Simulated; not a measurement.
Frontier orbitals of `C[CH2][GeH2][Cl]`.

Cartesian coordinates in Å:
```
C -0.7696 -0.0727 -1.2148
C 0.4854 0.3764 -0.4814
Ge 0.5623 -0.2519 1.3617
Cl -1.1617 0.5636 2.3918
H -0.8342 -1.1623 -1.2705
H -0.7855 0.3105 -2.2382
H -1.6708 0.2854 -0.7125
H 1.3893 0.0129 -0.9812
H 0.5570 1.4668 -0.4519
H 0.4314 -1.7804 1.4702
H 1.7962 0.2518 2.1268
```

The species carries charge 0 and has multiplicity 1. Correlated methods include outer-core shells of Ge, which these sets cover unevenly. Scalar relativity is left out up to krypton. The structure was optimised at the PBE0-D4/def2-TZVP level. It is one conformer, not always the lowest. Basis def2-TZVPP.

| functional | HOMO (eV) | LUMO (eV) | gap (eV) |
| --- | --- | --- | --- |
| LDA (SPW92) | -7.08 | -1.07 | 6.01 |
| PBE | -6.97 | -0.78 | 6.19 |
| revPBE | -6.92 | -0.66 | 6.26 |
| r2SCAN | -7.27 | -0.45 | 6.82 |
| B97M-V | -7.39 | -0.48 | 6.91 |
| PBE0 | -8.26 | 0.15 | 8.41 |
| r2SCANh | -7.75 | -0.13 | 7.62 |
| r2SCAN0 | -8.46 | 0.34 | 8.80 |
| HSE06 (plane-wave form) | -7.86 | -0.23 | 7.63 |
| CAM-B3LYP | -9.60 | 1.16 | 10.76 |
| ωB97X-V | -10.62 | 2.25 | 12.87 |
| ωB97M-V | -10.46 | 2.03 | 12.49 |
| HF | -11.29 | 3.46 | 14.75 |

Against PBE, PBE0 changes HOMO and LUMO by −1.29 and +0.93 eV, ωB97M-V by −3.49 and +2.81 eV. A gap of 6.19 eV thus becomes 12.49 eV for the same molecule, so an orbital gap means little without its functional. A positive LUMO is unbound and depends on the basis.

Wall times of runs on this molecule (11 atoms): PBE0-D4/def2-TZVPP single point, 2.9 s; wB97X-V/def2-TZVPP single point, 7.5 s; B97M-V/def2-TZVPP single point, 8.5 s; wB97M-V/def2-TZVPP single point, 11 s; PBE0-D4/def2-TZVP relaxation, 18 s; PBE0-D4/def2-TZVP vibrational analysis, 2.3 min. They ran on 4 threads (processor not recorded). The program was a development build.
